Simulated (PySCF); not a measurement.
# Electron correlation in Md(60+) (mendelevium, charge +60)

[Kr] 4d5, high-spin 6S determinant. Computed with PySCF 2.14 in an even-tempered Gaussian basis (18 s from 9.2 bohr⁻², ratio 2.5; 14 p from 12 bohr⁻², ratio 2.5; 8 d from 12 bohr⁻², ratio 2.5; 4 f from 53 bohr⁻², ratio 2.7; 3 g from 79 bohr⁻², ratio 2.7), with the spin-free X2C one-electron Hamiltonian (Gaussian nucleus). Frozen: [Ar] 3d10; 13 electrons correlated; the 36 highest virtual orbitals of each spin left out.

```tsv
level	correlation energy (mhartree)
CCSD	-289.62
(T)	-0.44
CCSD(T)	-290.06
```

Diagnostics: T1 = 0.00015, D1 = 0.0003, largest double amplitude 0.016.

Question: Is a single reference adequate?

Answer: Yes, within this model without spin-orbit coupling: T1 lies below 0.03 and no double amplitude reaches 0.07.

At this charge the one-electron X2C treatment keeps the bare 1/r₁₂, with no two-electron picture change or Breit term. The effect here is smaller than on the frozen 1s shell; and a scalar Hamiltonian misses the large spin-orbit splitting of the p shells, which matters for ns² → np² pairs.

Spin-orbit coupling is strong in this species, so the high-spin LS determinant is a model state.

Time and hardware: the PySCF run behind this took 4 min of wall time on one thread of Arm Neoverse V1. The host was shared with other jobs, which can slow a run. Work shared with other runs, such as the integrals, isn't counted.
